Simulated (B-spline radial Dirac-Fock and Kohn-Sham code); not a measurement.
Model: Dirac-Fock (average of configuration) total-energy differences with a finite nucleus, the Breit interaction including its frequency dependence, and self-energy and vacuum-polarisation corrections. Program: an atomic code on a B-spline grid. Correlation and solid-state effects are left out.

Q: An atom or ion in its tabulated ground configuration has these computed binding energies (the last is its least bound level). Which is it?

| level | binding energy (eV) |
| --- | --- |
| 1s | 37101.3 |
| 2s | 8560.2 |
| 2p | 8153.5 |

A: I⁴⁶⁺: Z = 53 with 7 electrons, [He] 2s2 2p3. The hydrogen-like estimate √(E/Ry) = 52.2 for the K level lies 0.8 below Z (screening lowers it, relativity raises it); the outermost level, at 8153.5 eV, fixes the charge.

Q: Identify the element and charge state from the binding energies below (tabulated ground configuration; the least bound level is included).

```csv
level,binding energy (eV)
L1,36654.2
L2,35626.9
M1,12446.2
M2,11983.6
N2,5525.4
N3,4879.5
"N4,5",4497.4
```

A: Sg⁶⁴⁺: Z = 106 with 42 electrons, [Kr] 4d6.

Q: Identify the element and charge state from the binding energies below (tabulated ground configuration; the least bound level is included).

```
level  binding energy (eV)
    K              63482.7
   L1              14019.4
   L3              12562.2
   M1               5574.4
 M2,3               5243.6
```

A: Tm⁵⁴⁺: Z = 69 with 15 electrons, [Ne] 3s2 3p3. The hydrogen-like estimate √(E/Ry) = 68.3 for the K level lies 0.7 below Z (screening lowers it, relativity raises it); the outermost level, at 5243.6 eV, fixes the charge.

Q: Identify the element and charge state from the binding energies below (tabulated ground configuration; the least bound level is included).

```csv
level,binding energy (eV)
K,111390.8
L1,26269.3
L2,25605.4
L3,22472.1
M1,10719.6
```

A: Ra⁷⁶⁺: Z = 88 with 12 electrons, [Ne] 3s2. The hydrogen-like estimate √(E/Ry) = 90.5 for the K level lies 2.5 above Z (screening lowers it, relativity raises it); the outermost level, at 10719.6 eV, fixes the charge.

Q: An atom or ion in its tabulated ground configuration has these computed binding energies (the last is its least bound level). Which is it?

```csv
level,binding energy (eV)
K,28926.1
L1,6101.9
L2,5828.7
L3,5631.4
M1,2419.8
```

A: Cd³⁶⁺: Z = 48 with 12 electrons, [Ne] 3s2. The hydrogen-like estimate √(E/Ry) = 46.1 for the K level lies 1.9 below Z (screening lowers it, relativity raises it); the outermost level, at 2419.8 eV, fixes the charge.
